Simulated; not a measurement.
Li, 3 electrons, occupied as [He] 2s0.75 2p0.25 (fractional occupations, a model configuration).

Method: Dirac Kohn-Sham, BLYP, spin-unpolarised, spherical densities, finite nucleus; open shells fill j = l - 1/2 first; Fermi nuclear charge, rms radius 2.444 fm; computed with a radial shooting solver on a logarithmic mesh with Libxc functionals.

Energy parts (hartree):
part                     energy
total                  -7.45949
kinetic                 7.41909
electron-nucleus      -17.08157
Hartree                 4.00819
exchange-correlation   -1.80521

Orbitals (lengths in bohr, moments of r in powers of bohr):
1s1/2: occ. 2; eigenvalue (hartree) -1.92747; <r> 0.5817; <r^4> 0.6037
2s1/2: occ. 0.75; eigenvalue (hartree) -0.10659; <r> 3.856; <r^4> 607.2
2p1/2: occ. 0.25; eigenvalue (hartree) -0.04104; <r> 5.076; <r^4> 2295
2p3/2: occ. 0; eigenvalue (hartree) -0.04103; <r> 5.076; <r^4> 2296

The highest occupied level is 2p1/2 at -1.117 eV. The electron density at the nucleus is 14.14 e/bohr^3.

Time and hardware: the run behind this needed 0.09 s on one thread (processor not recorded).
